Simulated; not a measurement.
Basis sets compared for Ge(SiH3)Me3 (C₃H₁₂GeSi). Total charge 0; singlet. Geometry PBE0-D4/def2-SVP. The program on 4 threads of Arm Neoverse V1 on a shared host; times are rough, and most runs start from earlier orbitals.

```xyz
17

C    -0.4176   -1.3863    1.3837
C     1.6177    0.9712    0.6726
C     0.6062   -1.0112   -1.6191
Ge    0.0908   -0.0714    0.0220
Si   -1.7523    1.3839   -0.4242
H    -2.2256    2.0558    0.8290
H    -2.9094    0.6273   -1.0026
H    -1.3712    2.4544   -1.4014
H     0.4279   -2.0606    1.5896
H    -1.2694   -1.9948    1.0457
H    -0.6995   -0.8896    2.3238
H     2.4673    0.3032    0.8817
H     1.3636    1.5063    1.5995
H     1.9365    1.7107   -0.0767
H     0.9053   -0.3002   -2.4033
H    -0.2270   -1.6182   -2.0027
H     1.4567   -1.6804   -1.4176
```

Another isomer (singlet) lies 0.42 eV lower at PBE0-D4/def2-TZVP; other spin states weren't run for this one.

Binding counts from free atoms (C triplet, Ge triplet, Si triplet, H doublet) in the same basis, without a counterpoise term.

```csv
level,functions,energy (Eh),HOMO (eV),LUMO (eV),binding per atom (eV),wall time
PBE-D4/def2-SVP,152,-2486.9691,-6.33,0.17,3.63,1.6 s
PBE0-D4/def2-SVP,152,-2487.0895,-7.47,0.97,3.61,2.3 s
```

Question: Estimate the rows for PBE-D4/def2-TZVP (with forces), PBE0-D4/def2-TZVP.

Answer: 
```
                         level  functions  energy (Eh)  HOMO (eV)  LUMO (eV)  binding per atom (eV)  wall time
PBE-D4/def2-TZVP (with forces)        250   -2487.4692      -6.39      -0.14                   3.62      3.5 s
             PBE0-D4/def2-TZVP        250   -2487.5823      -7.48       0.67                   3.60      5.5 s
```
